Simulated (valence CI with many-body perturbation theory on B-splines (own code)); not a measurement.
# Cn⁸⁺: electric-dipole lines

Computed by valence CI with perturbative core correlation (CI+MBPT): four valence electrons over a frozen Dirac-Fock core [Rn] 5f14, a basis of 7 s, 7 p, 8 d, 6 f, 4 g, 1 h functions for each j, with the one-electron correlation potential Σ1, the two-electron term Σ2, the three-electron term Σ3, Breit, model QED; selected CI, second order for the rest, scaled by the run's own slope (own B-spline code, finite nucleus).

No measured spectrum was set against this ion. As an estimate, terms of the open shell hold to 2 to 4 % of their energy, and close levels can change places; different configurations can be misplaced against each other by 1,000 to 8,000 cm⁻¹. The list stops below the first excitations out of the core. The start configuration was taken from a lighter ion of the sequence.

Lines 301 to 350 of 503 in falling wavelength, among levels below 37.873 eV, chosen from the strongest by gf and those to the six lowest levels. Wavelengths and rates use the calculated energies, so an error of 2000 cm⁻¹ moves a line at 683.8 Å by 1.4 % and its rate by three times that or more. Electric multipoles are in the length gauge, E1 and E2 with the static RPA response of the core. Weak lines are less certain than strong ones. Lines between different terms over intervals too small for the method are left out, as are lines whose strength nearly cancels. The highest levels of a list are the least certain.

Levels are named by their leading jj configuration (3d3/2^4 stands for four electrons in 3d with j = 3/2), which in mixed levels can hold well under half, so a name can repeat and another be missing. Letters in brackets count levels of one name in rising energy.

| λ vac (Å) | Upper | Lower | A (s⁻¹) | S (a.u.) with core polarisation | S without |
| --- | --- | --- | --- | --- | --- |
| 683.8 | (6d3/2^2 6d5/2 7p1/2) J=3 [b] | (6d3/2^3 7s) J=2 | 4.04e+07 | 4.46e-02 | 6.24e-02 |
| 681.2 | (6d3/2 6d5/2^2 7p1/2) J=3 | (6d3/2^2 6d5/2 7s) J=2 [a] | 1.29e+06 | 1.41e-03 | 1.93e-03 |
| 680.7 | (6d3/2^3 7p1/2) J=2 | (6d3/2^2 6d5/2^2) J=1 | 5.94e+07 | 4.63e-02 | 6.48e-02 |
| 679.2 | (6d3/2^2 6d5/2 7p1/2) J=2 [b] | (6d3/2 6d5/2^3) J=2 [a] | 3.36e+07 | 2.60e-02 | 3.64e-02 |
| 678.5 | (6d3/2^2 6d5/2 7p1/2) J=3 [a] | (6d3/2 6d5/2^3) J=4 [a] | 2.87e+06 | 3.10e-03 | 4.33e-03 |
| 676.0 | (6d3/2^2 6d5/2 7p1/2) J=2 [b] | (6d3/2^3 7s) J=1 | 7.95e+07 | 6.06e-02 | 8.43e-02 |
| 675.5 | (6d3/2 6d5/2^2 7p1/2) J=0 | (6d3/2^2 6d5/2 7s) J=1 [a] | 1.02e+08 | 1.56e-02 | 2.16e-02 |
| 675.3 | (6d3/2^2 6d5/2 7p1/2) J=2 [a] | (6d3/2 6d5/2^3) J=3 [a] | 5.19e+06 | 3.95e-03 | 5.45e-03 |
| 673.5 | (6d3/2^2 6d5/2 7p1/2) J=1 [a] | (6d3/2 6d5/2^3) J=1 [a] | 2.38e+07 | 1.08e-02 | 1.51e-02 |
| 671.6 | (6d3/2^2 6d5/2 7p1/2) J=1 [b] | (6d3/2^3 7s) J=2 | 2.69e+06 | 1.21e-03 | 1.64e-03 |
| 670.9 | (6d3/2^2 6d5/2 7p1/2) J=3 [b] | (6d3/2 6d5/2^3) J=3 [b] | 4.06e+06 | 4.23e-03 | 6.10e-03 |
| 670.5 | (6d3/2^2 6d5/2 7p1/2) J=2 [a] | (6d3/2^2 6d5/2^2) J=2 [d] | 2.42e+06 | 1.80e-03 | 2.44e-03 |
| 670.0 | (6d3/2^2 6d5/2 7p1/2) J=3 [a] | (6d3/2^2 6d5/2^2) J=2 [d] | 6.86e+06 | 7.12e-03 | 9.83e-03 |
| 668.4 | (6d3/2 6d5/2^2 7p1/2) J=4 | (6d3/2^2 6d5/2 7s) J=3 [a] | 1.14e+08 | 1.51e-01 | 2.10e-01 |
| 667.9 | (6d3/2 6d5/2^2 7p1/2) J=5 | (6d5/2^4) J=4 | 8.72e+06 | 1.41e-02 | 1.93e-02 |
| 667.1 | (6d3/2 6d5/2^2 7p1/2) J=3 | (6d3/2^2 6d5/2 7s) J=3 [a] | 4.68e+07 | 4.80e-02 | 6.67e-02 |
| 667.1 | (6d3/2^3 7p1/2) J=1 | (6d3/2^2 6d5/2^2) J=2 [b] | 1.10e+08 | 4.85e-02 | 6.79e-02 |
| 666.2 | (6d3/2^2 6d5/2 7p1/2) J=5 | (6d3/2 6d5/2^3) J=6 | 3.68e+05 | 5.90e-04 | 7.43e-04 |
| 665.1 | (6d3/2^2 6d5/2 7p1/2) J=3 [c] | (6d3/2 6d5/2^3) J=2 [b] | 5.05e+06 | 5.13e-03 | 6.99e-03 |
| 664.5 | (6d3/2^2 6d5/2 7p1/2) J=4 [a] | (6d3/2 6d5/2^3) J=5 | 1.02e+07 | 1.34e-02 | 1.89e-02 |
| 663.7 | (6d3/2^2 6d5/2 7p1/2) J=0 | (6d3/2 6d5/2^3) J=1 [a] | 5.40e+06 | 7.79e-04 | 1.01e-03 |
| 659.4 | (6d3/2^2 6d5/2 7p1/2) J=3 [b] | (6d3/2 6d5/2^3) J=2 [a] | 1.07e+07 | 1.06e-02 | 1.43e-02 |
| 657.4 | (6d3/2^2 6d5/2 7p1/2) J=5 | (6d3/2 6d5/2^3) J=5 | 4.83e+07 | 7.45e-02 | 1.04e-01 |
| 656.1 | (6d3/2^2 6d5/2 7p1/2) J=2 [c] | (6d3/2 6d5/2^3) J=3 [c] | 2.82e+07 | 1.96e-02 | 2.72e-02 |
| 655.8 | (6d3/2^2 6d5/2 7p1/2) J=4 [b] | (6d3/2 6d5/2^3) J=3 [b] | 8.17e+05 | 1.02e-03 | 1.35e-03 |
| 655.3 | (6d3/2^2 6d5/2 7p1/2) J=3 [c] | (6d3/2 6d5/2^3) J=4 [b] | 1.58e+07 | 1.54e-02 | 2.07e-02 |
| 655.0 | (6d3/2^3 7p1/2) J=2 | (6d3/2^2 6d5/2^2) J=3 [a] | 1.90e+06 | 1.32e-03 | 1.81e-03 |
| 651.6 | (6d3/2^2 6d5/2 7p1/2) J=1 [a] | (6d3/2^2 6d5/2^2) J=2 [d] | 2.37e+07 | 9.71e-03 | 1.36e-02 |
| 651.3 | (6d3/2^2 6d5/2 7p1/2) J=2 [c] | (6d3/2 6d5/2^3) J=1 [b] | 2.79e+06 | 1.90e-03 | 2.41e-03 |
| 648.0 | (6d3/2^2 6d5/2 7p1/2) J=1 [b] | (6d3/2 6d5/2^3) J=2 [a] | 7.73e+06 | 3.12e-03 | 4.56e-03 |
| 647.7 | (6d3/2^2 6d5/2 7p1/2) J=3 [c] | (6d3/2 6d5/2^3) J=3 [c] | 2.66e+06 | 2.50e-03 | 3.67e-03 |
| 645.1 | (6d3/2^2 6d5/2 7p1/2) J=1 [b] | (6d3/2^3 7s) J=1 | 5.23e+07 | 2.08e-02 | 2.88e-02 |
| 644.8 | (6d3/2^2 6d5/2 7p1/2) J=2 [b] | (6d3/2 6d5/2^3) J=1 [a] | 1.91e+07 | 1.27e-02 | 1.80e-02 |
| 643.0 | (6d3/2^2 6d5/2 7p1/2) J=4 [a] | (6d3/2 6d5/2^3) J=4 [a] | 3.17e+07 | 3.74e-02 | 5.21e-02 |
| 642.9 | (6d3/2^3 7p1/2) J=2 | (6d3/2^2 6d5/2^2) J=2 [a] | 3.40e+06 | 2.23e-03 | 3.26e-03 |
| 642.4 | (6d3/2^3 7p1/2) J=1 | (6d3/2^2 6d5/2^2) J=1 | 2.63e+06 | 1.03e-03 | 1.53e-03 |
| 639.5 | (6d3/2^2 6d5/2 7p1/2) J=4 [a] | (6d3/2 6d5/2^3) J=3 [a] | 8.86e+06 | 1.03e-02 | 1.42e-02 |
| 636.2 | (6d3/2^2 6d5/2 7p1/2) J=5 | (6d3/2 6d5/2^3) J=4 [a] | 7.21e+05 | 1.01e-03 | 1.27e-03 |
| 630.5 | (6d3/2^2 6d5/2 7p1/2) J=1 [b] | (6d3/2 6d5/2^3) J=0 | 4.18e+07 | 1.55e-02 | 2.13e-02 |
| 630.2 | (6d3/2^2 6d5/2 7p1/2) J=3 [a] | (6d3/2^2 6d5/2^2) J=4 [c] | 1.28e+06 | 1.11e-03 | 1.55e-03 |
| 628.8 | (6d3/2^2 6d5/2 7p1/2) J=2 [b] | (6d3/2 6d5/2^3) J=3 [a] | 9.03e+06 | 5.54e-03 | 7.43e-03 |
| 625.7 | (6d3/2 6d5/2^2 7p1/2) J=3 | (6d3/2 6d5/2^3) J=2 [b] | 1.09e+06 | 9.20e-04 | 1.20e-03 |
| 624.7 | (6d3/2^2 6d5/2 7p1/2) J=2 [b] | (6d3/2^2 6d5/2^2) J=2 [d] | 1.64e+07 | 9.87e-03 | 1.36e-02 |
| 621.1 | (6d3/2^2 6d5/2 7p1/2) J=4 [b] | (6d3/2 6d5/2^3) J=5 | 5.03e+07 | 5.35e-02 | 7.53e-02 |
| 618.0 | (6d3/2 6d5/2^2 7p1/2) J=4 | (6d3/2 6d5/2^3) J=4 [b] | 2.12e+07 | 2.22e-02 | 3.21e-02 |
| 616.9 | (6d3/2 6d5/2^2 7p1/2) J=3 | (6d3/2 6d5/2^3) J=4 [b] | 4.42e+07 | 3.59e-02 | 4.97e-02 |
| 616.6 | (6d3/2^2 6d5/2 7p1/2) J=1 [b] | (6d3/2 6d5/2^3) J=1 [a] | 3.15e+06 | 1.09e-03 | 1.42e-03 |
| 614.9 | (6d3/2^2 6d5/2 7p1/2) J=3 [b] | (6d3/2 6d5/2^3) J=4 [a] | 1.46e+07 | 1.17e-02 | 1.67e-02 |
| 614.6 | (6d3/2^2 6d5/2 7p1/2) J=2 [a] | (6d3/2^2 6d5/2^2) J=2 [c] | 1.27e+07 | 7.30e-03 | 1.02e-02 |
| 610.2 | (6d3/2 6d5/2^2 7p1/2) J=3 | (6d3/2 6d5/2^3) J=3 [c] | 9.51e+05 | 7.46e-04 | 1.03e-03 |

Run time: the calculation behind this needed 3.5 min on one thread of Intel Xeon at 2.3 GHz. The host was shared with other jobs, which can slow a run.
